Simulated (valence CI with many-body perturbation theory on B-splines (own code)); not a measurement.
**Which ion has this spectrum?**

A relativistic CI+MBPT calculation for an atom or ion with 72 electrons gives these levels (cm⁻¹):

| J | Parity | E | g |
| --- | --- | --- | --- |
| 0 | even | 0 |  |
| 1 | even | 190924 | 1.50 |
| 4 | even | 221184 | 1.06 |
| 2 | even | 226751 | 1.19 |
| 3 | even | 233836 | 1.11 |
| 2 | even | 402491 | 1.32 |
| 0 | even | 402973 |  |
| 4 | even | 411650 | 1.14 |
| 3 | even | 413952 | 1.19 |
| 5 | even | 425046 | 1.09 |
| 6 | even | 434076 | 1.07 |
| 1 | even | 434274 | 1.05 |
| 3 | even | 441361 | 1.06 |
| 4 | even | 445239 | 1.04 |

The energies are calculated, and their last digits are not significant.

Question: Which is it?
A. Bh35+
B. No30+
C. Db33+
D. Sg34+

Answer: C. Db33+, ground level (5d3/2^4) J=0.

The run behind this needed 2.5 min (wall time) on one thread of Arm Neoverse V1. The host was shared with other jobs, which can slow a run.
